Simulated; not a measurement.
**Nudged elastic band run: FH9OSi3**

input.yaml

```yaml
crystal:
  periodic: [false, false, false]
  atoms:
    - { symbol: Si, position_ang: [-1.553479, -0.769674, 1.31544] }
    - { symbol: F, position_ang: [-1.065615, -1.978871, 0.331461] }
    - { symbol: H, position_ang: [-2.262032, -1.427371, 2.434642] }
    - { symbol: H, position_ang: [-2.51787, 0.049794, 0.554055] }
    - { symbol: Si, position_ang: [0.326971, 0.456047, 2.064814] }
    - { symbol: H, position_ang: [0.203015, -1.086544, -1.072646] }
    - { symbol: O, position_ang: [0.466498, -0.177167, -1.097623] }
    - { symbol: Si, position_ang: [0.953903, 0.531749, -2.510753] }
    - { symbol: H, position_ang: [0.119563, 0.776501, 3.501974] }
    - { symbol: H, position_ang: [0.472557, 1.726969, 1.323313] }
    - { symbol: H, position_ang: [1.550621, -0.368438, 1.941922] }
    - { symbol: H, position_ang: [2.135759, -0.161828, -3.072999] }
    - { symbol: H, position_ang: [-0.126967, 0.499924, -3.522986] }
    - { symbol: H, position_ang: [1.297375, 1.929007, -2.190616] }
basis:
  gaussian: { orbitals: def2-SVP }
hamiltonian:
  xc: hf
neb:
  order_check: false
  images: 9
  f_tol: 0.05
  max_iterations: 60
  final_atoms:
    - { symbol: Si, position_ang: [-1.03237832, 0.23578517, 0.42485647] }
    - { symbol: F, position_ang: [2.29063184, -0.9276358, 0.26263759] }
    - { symbol: H, position_ang: [-2.16587286, -0.71168503, 0.29274859] }
    - { symbol: H, position_ang: [-1.5786255, 1.61053708, 0.3056095] }
    - { symbol: Si, position_ang: [0.08140483, -0.04523583, 2.49589022] }
    - { symbol: H, position_ang: [1.58224054, -0.64222969, -0.23400874] }
    - { symbol: O, position_ang: [0.01708055, -0.0181969, -0.86323474] }
    - { symbol: Si, position_ang: [-0.00583058, 0.15587931, -2.52261735] }
    - { symbol: H, position_ang: [-0.90402528, 0.31232845, 3.54960133] }
    - { symbol: H, position_ang: [1.23940552, 0.87021263, 2.59268624] }
    - { symbol: H, position_ang: [0.49803465, -1.45069042, 2.68764977] }
    - { symbol: H, position_ang: [1.27808935, -0.35561181, -3.03639273] }
    - { symbol: H, position_ang: [-1.13296721, -0.61822796, -3.08733175] }
    - { symbol: H, position_ang: [-0.16688853, 1.5848688, -2.86809639] }
  initial_path:
    images:
      - { positions_ang: [[-1.553479, -0.769674, 1.31544], [-1.065615, -1.978871, 0.331461], [-2.262032, -1.427371, 2.434642], [-2.51787, 0.049794, 0.554055], [0.326971, 0.456047, 2.064814], [0.203015, -1.086544, -1.072646], [0.466498, -0.177167, -1.097623], [0.953903, 0.531749, -2.510753], [0.119563, 0.776501, 3.501974], [0.472557, 1.726969, 1.323313], [1.550621, -0.368438, 1.941922], [2.135759, -0.161828, -3.072999], [-0.126967, 0.499924, -3.522986], [1.297375, 1.929007, -2.190616]] }
      - { positions_ang: [[-1.44268519, -0.68965035, 1.19032368], [-0.79988401, -1.96564065, 0.36163643], [-2.20142048, -1.43539548, 2.07909228], [-2.38125657, 0.19149321, 0.48501189], [0.33472867, 0.4486827, 2.12606767], [0.25110574, -1.14387111, -0.97310848], [0.37272923, -0.20465375, -1.10190918], [0.83365416, 0.515649, -2.50623249], [0.00600279, 0.86899987, 3.45714926], [0.67231377, 1.63362547, 1.43725034], [1.43325874, -0.42243873, 2.19172577], [1.9969517, -0.19518735, -3.0738642], [-0.26847004, 0.49229908, -3.48709737], [1.19327049, 1.90618608, -2.18604761]] }
      - { positions_ang: [[-1.33189138, -0.6096267, 1.06520735], [-0.53415303, -1.95241029, 0.39181187], [-2.14080896, -1.44341995, 1.72354256], [-2.24464313, 0.33319243, 0.41596878], [0.34248635, 0.4413184, 2.18732135], [0.29919648, -1.20119821, -0.87357096], [0.27896045, -0.23214049, -1.10619537], [0.71340532, 0.499549, -2.50171198], [-0.10755742, 0.96149874, 3.41232453], [0.87207054, 1.54028194, 1.55118768], [1.31589648, -0.47643947, 2.44152954], [1.8581444, -0.2285467, -3.0747294], [-0.40997309, 0.48467416, -3.45120874], [1.08916598, 1.88336516, -2.18147921]] }
      - { positions_ang: [[-1.22109757, -0.52960306, 0.94009103], [-0.26842204, -1.93917994, 0.4219873], [-2.08019744, -1.45144443, 1.36799284], [-2.1080297, 0.47489164, 0.34692566], [0.35024402, 0.4339541, 2.24857502], [0.34728722, -1.25852532, -0.77403344], [0.18519168, -0.25962724, -1.11048155], [0.59315648, 0.483449, -2.49719147], [-0.22111763, 1.0539976, 3.36749979], [1.07182731, 1.44693841, 1.66512503], [1.19853422, -0.5304402, 2.69133331], [1.7193371, -0.26190606, -3.0755946], [-0.55147613, 0.47704924, -3.41532011], [0.98506147, 1.86054424, -2.17691082]] }
      - { positions_ang: [[-1.11030376, -0.44957941, 0.81497471], [-0.00269105, -1.92594959, 0.45216273], [-2.01958592, -1.45946891, 1.01244312], [-1.97141627, 0.61659086, 0.27788255], [0.35800169, 0.4265898, 2.30982869], [0.39537796, -1.31585243, -0.67449592], [0.0914229, -0.28711398, -1.11476773], [0.47290764, 0.467349, -2.49267096], [-0.33467784, 1.14649647, 3.32267505], [1.27158408, 1.35359489, 1.77906237], [1.08117197, -0.58444094, 2.94113709], [1.58052981, -0.29526541, -3.0764598], [-0.69297918, 0.46942433, -3.37943148], [0.88095696, 1.83772333, -2.17234242]] }
      - { positions_ang: [[-0.99950995, -0.36955576, 0.68985838], [0.26303994, -1.91271923, 0.48233817], [-1.9589744, -1.46749339, 0.6568934], [-1.83480284, 0.75829007, 0.20883944], [0.36575936, 0.4192255, 2.37108237], [0.4434687, -1.37317954, -0.5749584], [-0.00234587, -0.31460073, -1.11905391], [0.3526588, 0.451249, -2.48815045], [-0.44823805, 1.23899534, 3.27785032], [1.47134085, 1.26025136, 1.89299971], [0.96380971, -0.63844167, 3.19094086], [1.44172251, -0.32862476, -3.077325], [-0.83448222, 0.46179941, -3.34354285], [0.77685246, 1.81490241, -2.16777403]] }
      - { positions_ang: [[-1.00608362, -0.24848757, 0.636858], [0.66855832, -1.71570255, 0.43839805], [-2.00035409, -1.31633172, 0.58406444], [-1.78356737, 0.92873948, 0.22819345], [0.30888846, 0.32633323, 2.39604394], [0.67122307, -1.22698957, -0.50676847], [0.00153941, -0.25531996, -1.06789008], [0.28096093, 0.39217506, -2.49504383], [-0.53939549, 1.05366196, 3.33220052], [1.42495378, 1.18224361, 2.03293702], [0.8706547, -0.80089142, 3.09028264], [1.40899588, -0.33402217, -3.06913855], [-0.89417922, 0.24579393, -3.29230063], [0.58810426, 1.76889569, -2.3078385]] }
      - { positions_ang: [[-1.0126573, -0.12741939, 0.58385762], [1.0740767, -1.51868586, 0.39445794], [-2.04173379, -1.16517005, 0.51123548], [-1.7323319, 1.09918888, 0.24754746], [0.25201755, 0.23344097, 2.42100551], [0.89897744, -1.0807996, -0.43857854], [0.0054247, -0.1960392, -1.01672625], [0.20926305, 0.33310112, -2.50193721], [-0.63055294, 0.86832859, 3.38655072], [1.37856672, 1.10423587, 2.17287432], [0.77749968, -0.96334117, 2.98962442], [1.37626924, -0.33941958, -3.06095209], [-0.95387622, 0.02978846, -3.24105841], [0.39935606, 1.72288896, -2.44790297]] }
      - { positions_ang: [[-1.01923097, -0.0063512, 0.53085723], [1.47959508, -1.32166917, 0.35051782], [-2.08311348, -1.01400838, 0.43840652], [-1.68109643, 1.26963828, 0.26690147], [0.19514665, 0.1405487, 2.44596708], [1.1267318, -0.93460963, -0.3703886], [0.00930998, -0.13675843, -0.96556241], [0.13756518, 0.27402718, -2.50883059], [-0.72171039, 0.68299521, 3.44090092], [1.33217965, 1.02622812, 2.31281163], [0.68434467, -1.12579092, 2.8889662], [1.34354261, -0.34481699, -3.05276564], [-1.01357322, -0.18621701, -3.18981619], [0.21060786, 1.67688224, -2.58796745]] }
      - { positions_ang: [[-1.02580465, 0.11471699, 0.47785685], [1.88511346, -1.12465249, 0.3065777], [-2.12449317, -0.86284671, 0.36557756], [-1.62986097, 1.44008768, 0.28625549], [0.13827574, 0.04765644, 2.47092865], [1.35448617, -0.78841966, -0.30219867], [0.01319527, -0.07747767, -0.91439858], [0.0658673, 0.21495325, -2.51572397], [-0.81286784, 0.49766183, 3.49525112], [1.28579259, 0.94822037, 2.45274893], [0.59118966, -1.28824067, 2.78830799], [1.31081598, -0.3502144, -3.04457918], [-1.07327021, -0.40222248, -3.13857397], [0.02185967, 1.63087552, -2.72803192]] }
      - { positions_ang: [[-1.03237832, 0.23578517, 0.42485647], [2.29063184, -0.9276358, 0.26263759], [-2.16587286, -0.71168503, 0.29274859], [-1.5786255, 1.61053708, 0.3056095], [0.08140483, -0.04523583, 2.49589022], [1.58224054, -0.64222969, -0.23400874], [0.01708055, -0.0181969, -0.86323474], [-0.00583058, 0.15587931, -2.52261735], [-0.90402528, 0.31232845, 3.54960133], [1.23940552, 0.87021263, 2.59268624], [0.49803465, -1.45069042, 2.68764977], [1.27808935, -0.35561181, -3.03639273], [-1.13296721, -0.61822796, -3.08733175], [-0.16688853, 1.5848688, -2.86809639]] }
```

Command:

```bash
$ dft run input.yaml --threads 2 --pin off --max-ram 3072MiB --backend cpu --events-out ev --progress --plain --runs-dir out
```

Output, in part (warnings, iteration lines, the closing report on the highest movable image, with atoms numbered from 0):

```
NEB end point (image 0): max|allowed force component| = 1.731e-2 eV/Å (the criterion of neb.relax_end_points is 1.000e-2)
NEB end point (image 10): max|allowed force component| = 2.744e-2 eV/Å (the criterion of neb.relax_end_points is 1.000e-2)
NEB iter   1: max|band force component| = 4.240e0 eV/Å  barrier→ = 2.7100 eV  barrier← = 2.5458 eV  Δτ_max = 0.2000 Å  (313 SCF iters)
NEB iter   2: max|band force component| = 2.800e0 eV/Å  barrier→ = 1.9038 eV  barrier← = 1.7396 eV  Δτ_max = 0.2000 Å  (262 SCF iters)
NEB iter   3: max|band force component| = 2.085e0 eV/Å  barrier→ = 1.7572 eV  barrier← = 1.5929 eV  Δτ_max = 0.1994 Å  (256 SCF iters)
NEB iter   4: max|band force component| = 1.162e0 eV/Å  barrier→ = 1.7354 eV  barrier← = 1.5712 eV  Δτ_max = 0.1979 Å  (256 SCF iters)
NEB iter   5: max|band force component| = 1.217e0 eV/Å  barrier→ = 1.6085 eV  barrier← = 1.4442 eV  Δτ_max = 0.0999 Å  (254 SCF iters)
NEB iter   6: max|band force component| = 9.429e-1 eV/Å  barrier→ = 1.5251 eV  barrier← = 1.3609 eV  Δτ_max = 0.0998 Å  (241 SCF iters)
NEB iter   7: max|band force component| = 8.444e-1 eV/Å  barrier→ = 1.4526 eV  barrier← = 1.2884 eV  Δτ_max = 0.1006 Å  (256 SCF iters)
NEB iter   8: max|band force component| = 9.919e-1 eV/Å  barrier→ = 1.4257 eV  barrier← = 1.2615 eV  Δτ_max = 0.0504 Å  (249 SCF iters)
NEB iter   9: max|band force component| = 5.249e-1 eV/Å  barrier→ = 1.2904 eV  barrier← = 1.1262 eV  Δτ_max = 0.1002 Å  (252 SCF iters)
NEB iter  10: max|band force component| = 7.790e-1 eV/Å  barrier→ = 1.1405 eV  barrier← = 0.9763 eV  CI = image 5  Δτ_max = 0.1006 Å  (261 SCF iters)
NEB iter  11: max|band force component| = 1.080e0 eV/Å  barrier→ = 1.2115 eV  barrier← = 1.0473 eV  CI = image 5  Δτ_max = 0.2000 Å  (252 SCF iters)
NEB iter  12: max|band force component| = 1.270e0 eV/Å  barrier→ = 1.3688 eV  barrier← = 1.2046 eV  CI = image 5  Δτ_max = 0.2000 Å  (262 SCF iters)
NEB iter  13: max|band force component| = 5.942e-1 eV/Å  barrier→ = 1.7435 eV  barrier← = 1.5793 eV  CI = image 5  Δτ_max = 0.1121 Å  (237 SCF iters)
NEB iter  14: max|band force component| = 9.176e-1 eV/Å  barrier→ = 1.8179 eV  barrier← = 1.6536 eV  CI = image 5  Δτ_max = 0.0569 Å  (248 SCF iters)
NEB iter  15: max|band force component| = 5.322e-1 eV/Å  barrier→ = 1.7777 eV  barrier← = 1.6135 eV  CI = image 5  Δτ_max = 0.1133 Å  (232 SCF iters)
NEB iter  16: max|band force component| = 6.772e-1 eV/Å  barrier→ = 1.7320 eV  barrier← = 1.5678 eV  CI = image 5  Δτ_max = 0.0569 Å  (243 SCF iters)
NEB iter  17: max|band force component| = 5.819e-1 eV/Å  barrier→ = 1.7075 eV  barrier← = 1.5433 eV  CI = image 5  Δτ_max = 0.1134 Å  (216 SCF iters)
NEB iter  18: max|band force component| = 2.552e-1 eV/Å  barrier→ = 1.6753 eV  barrier← = 1.5111 eV  CI = image 5  Δτ_max = 0.0727 Å  (231 SCF iters)
NEB iter  19: max|band force component| = 1.182e-1 eV/Å  barrier→ = 1.6680 eV  barrier← = 1.5037 eV  CI = image 5  Δτ_max = 0.0645 Å  (229 SCF iters)
NEB iter  20: max|band force component| = 8.121e-2 eV/Å  barrier→ = 1.6620 eV  barrier← = 1.4977 eV  CI = image 5  Δτ_max = 0.0323 Å  (230 SCF iters)
NEB iter  21: max|band force component| = 7.882e-2 eV/Å  barrier→ = 1.6594 eV  barrier← = 1.4952 eV  CI = image 5  Δτ_max = 0.0323 Å  (221 SCF iters)
NEB iter  22: max|band force component| = 6.404e-2 eV/Å  barrier→ = 1.6571 eV  barrier← = 1.4929 eV  CI = image 5  Δτ_max = 0.0323 Å  (215 SCF iters)
NEB iter  23: max|band force component| = 5.223e-2 eV/Å  barrier→ = 1.6552 eV  barrier← = 1.4910 eV  CI = image 5  Δτ_max = 0.0323 Å  (214 SCF iters)
NEB iter  24: max|band force component| = 3.834e-2 eV/Å  barrier→ = 1.6535 eV  barrier← = 1.4892 eV  CI = image 5  Δτ_max = 0.0323 Å  (210 SCF iters)
NEB iter  25: max|band force component| = 4.138e-2 eV/Å  barrier→ = 1.6520 eV  barrier← = 1.4878 eV  CI = image 5  Δτ_max = 0.0646 Å  (22 SCF iters)
NEB iter  26: max|band force component| = 8.529e-2 eV/Å  barrier→ = 1.6497 eV  barrier← = 1.4855 eV  CI = image 5  Δτ_max = 0.0662 Å  (23 SCF iters)
NEB iter  27: max|band force component| = 5.506e-1 eV/Å  barrier→ = 1.6485 eV  barrier← = 1.4843 eV  CI = image 5  Δτ_max = 0.0328 Å  (215 SCF iters)
NEB iter  28: max|band force component| = 1.754e-1 eV/Å  barrier→ = 1.6481 eV  barrier← = 1.4839 eV  CI = image 5  Δτ_max = 0.0646 Å  (203 SCF iters)
NEB iter  29: max|band force component| = 1.223e-1 eV/Å  barrier→ = 1.6480 eV  barrier← = 1.4838 eV  CI = image 5  Δτ_max = 0.0587 Å  (229 SCF iters)
NEB iter  30: max|band force component| = 1.419e-1 eV/Å  barrier→ = 1.6479 eV  barrier← = 1.4837 eV  CI = image 5  Δτ_max = 0.0232 Å  (221 SCF iters)
NEB iter  31: max|band force component| = 5.703e-2 eV/Å  barrier→ = 1.6478 eV  barrier← = 1.4836 eV  CI = image 5  Δτ_max = 0.0222 Å  (203 SCF iters)
NEB iter  32: max|band force component| = 2.744e-2 eV/Å  barrier→ = 1.6477 eV  barrier← = 1.4835 eV  CI = image 5  Δτ_max = 0.0000 Å  (460 SCF iters)
Total energy: -28461.58916841 eV, -1045.9441099809 hartree
Atom 0 at    -0.858328    -0.344590     0.531337 Å, force     0.007014     0.000180    -0.007005 eV/Å
Atom 1 at     0.538104    -1.823153     0.543343 Å, force    -0.005084    -0.000222    -0.002579 eV/Å
Atom 2 at    -1.881762    -1.398532     0.600101 Å, force    -0.000308     0.000489    -0.000348 eV/Å
Atom 3 at    -1.651043     0.848785     0.069504 Å, force    -0.000090     0.001098    -0.000286 eV/Å
Atom 4 at     0.316266     0.353763     2.444480 Å, force    -0.003309    -0.003498     0.003395 eV/Å
Atom 5 at     0.634036    -1.209665    -0.591227 Å, force     0.004967    -0.002926    -0.001102 eV/Å
Atom 6 at     0.116774    -0.388304    -1.017743 Å, force    -0.001905     0.005977     0.012665 eV/Å
Atom 7 at     0.227471     0.445395    -2.489963 Å, force    -0.001001    -0.001251    -0.002880 eV/Å
Atom 8 at    -0.332199     1.524805     3.090307 Å, force    -0.000785    -0.000330     0.000400 eV/Å
Atom 9 at     1.680426     0.759945     2.020368 Å, force     0.001071     0.002332     0.000011 eV/Å
Atom 10 at     0.416849    -0.743882     3.431739 Å, force     0.001478     0.000548    -0.001306 eV/Å
Atom 11 at     1.329126    -0.186853    -3.234069 Å, force    -0.000728    -0.001047    -0.000168 eV/Å
Atom 12 at    -1.052983     0.304314    -3.200939 Å, force    -0.000884    -0.000816     0.000341 eV/Å
Atom 13 at     0.517562     1.858069    -2.197241 Å, force    -0.000435    -0.000532    -0.001138 eV/Å
Dipole moment:     0.002407     0.365660    -0.716078 e Å
```

The forces met the threshold. The band force fell under the threshold earlier too, but the program's further tests of the path sent the band on. Neighbouring images differ by up to 1.3 eV, so the band resolves the path poorly. A vibrational analysis at the climbing image gives one clearly imaginary mode, 755i cm⁻¹: a first-order saddle point. The orbitals stay closed-shell, which can raise the energy where a bond breaks towards radicals; this wasn't checked here.

Final band (atoms are numbered from 1 in the order of the input):

| image | path coordinate (Å) | energy (kcal/mol) | Si1–F2 (Å) | H6–O7 (Å) | Si1–O7 (Å) |
| --- | --- | --- | --- | --- | --- |
| 0 | 0.00 | 0.0 | 1.63 | 0.95 | 3.20 |
| 1 | 1.27 | 0.4 | 1.63 | 0.95 | 3.22 |
| 2 | 2.53 | 0.9 | 1.63 | 0.95 | 3.32 |
| 3 | 3.80 | 1.3 | 1.63 | 0.95 | 3.24 |
| 4 | 5.06 | 17.2 | 1.66 | 0.95 | 2.53 |
| 5 | 6.33 | 38.0 | 2.03 | 1.06 | 1.83 |
| 6 | 7.18 | 7.2 | 2.75 | 1.66 | 1.70 |
| 7 | 8.03 | 4.2 | 3.25 | 1.81 | 1.68 |
| 8 | 8.87 | 4.0 | 3.39 | 1.80 | 1.68 |
| 9 | 9.72 | 3.8 | 3.48 | 1.80 | 1.68 |
| 10 | 10.57 | 3.8 | 3.52 | 1.80 | 1.68 |

Run time: 8.9 min on 2 threads of Arm Neoverse V1 (shared host), peak memory 0.31 GiB.
